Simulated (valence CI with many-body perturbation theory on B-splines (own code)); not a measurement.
**Fl⁴⁸⁺: calculated level list**

Method: valence CI with perturbative core correlation (CI+MBPT): six valence electrons over a frozen Dirac-Fock core [Kr] 4d10 4f14, a basis of 9 s, 9 p, 8 d, 6 f, 3 g, 1 h functions for each j, with the one-electron correlation potential Σ1, the two-electron term Σ2, the three-electron term Σ3, Breit, model QED; selected CI, second order for the rest, scaled by the run's own slope (own B-spline code, finite nucleus).

No measured spectrum was set against this ion. As an estimate, large intervals hold to a few tenths of a per cent, small ones and those within an open d or f shell to about a per cent. The list stops below the first excitations out of the core. The start configuration was taken from a lighter ion of the sequence.

Levels 1 to 14 of 14, with energies above the lowest level, (5s^2 5p1/2^2 5p3/2^2) J=2. "Leading %" is the weight of the configuration and term that name the level; weights of strongly mixed levels are sums over their largest components and can fall short, so below about 35 % the name and the second component can differ from the true leading terms, or belong to a minority configuration. In the jj column 3d3/2^4 stands for four electrons in 3d with j = 3/2.

| No. | Configuration | Term | J | E (cm⁻¹) | Leading % | Leading jj | g |
| --- | --- | --- | --- | --- | --- | --- | --- |
| 1 | 5s²5p⁴ | ³P | 2 | 0 | 67 | 5s^2 5p1/2^2 5p3/2^2 (100 %) | 1.333 |
| 2 | 5s²5p⁴ | ¹S | 0 | 65024 | 65 | 5s^2 5p1/2^2 5p3/2^2 (100 %) |  |
| 3 | 5s²5p³5d | ³D° | 2 | 1410700 | 33 | 5s^2 5p1/2^2 5p3/2 5d3/2 (99 %) | 1.049 |
| 4 | 5s²5p³5d | ³P° | 0 | 1430000 | 65 | 5s^2 5p1/2^2 5p3/2 5d3/2 (100 %) |  |
| 5 | 5s²5p³5d | ³D° | 1 | 1438900 | 35 | 5s^2 5p1/2^2 5p3/2 5d3/2 (99 %) | 1.096 |
| 6 | 5s²5p³5d | ³F° | 3 | 1440800 | 28 | 5s^2 5p1/2^2 5p3/2 5d3/2 (99 %) | 1.081 |
| 7 | 5s²5p³5d | ³F° | 4 | 1814400 | 52 | 5s^2 5p1/2^2 5p3/2 5d5/2 (100 %) | 1.250 |
| 8 | 5s²5p³5d | ³D° | 2 | 1849700 | 34 | 5s^2 5p1/2^2 5p3/2 5d5/2 (99 %) | 1.228 |
| 9 | 5s²5p³5d | ³D° | 3 | 1921600 | 46 | 5s^2 5p1/2^2 5p3/2 5d5/2 (98 %) | 1.217 |
| 10 | 5s²5p³5d | ³D° | 1 | 1948600 | 33 | 5s^2 5p1/2^2 5p3/2 5d5/2 (99 %) | 1.065 |
| 11 | 5s²5p⁴ | ³P | 1 | 2410300 | 99 | 5s^2 5p1/2 5p3/2^3 (99 %) | 1.497 |
| 12 | 5s²5p⁴ | ¹D | 2 | 2438500 | 67 | 5s^2 5p1/2 5p3/2^3 (99 %) | 1.157 |
| 13 | 5s²5p²5d² | ³F | 2 | 2844500 | 41 | 5s^2 5p1/2^2 5d3/2^2 (99 %) | 0.776 |
| 14 | 5s²5p²5d² | ³P | 0 | 2909200 | 59 | 5s^2 5p1/2^2 5d3/2^2 (99 %) |  |

The ionisation energy to 5s²5p³ ²P°3/2 of the next ion comes out as 2078 eV. All 14 levels together are meant to be complete up to 3108700 cm⁻¹.

Time and hardware: the calculation behind this took 8.3 min (wall time) on one thread of Intel Xeon at 2.3 GHz. The host was shared, so the time is rough.
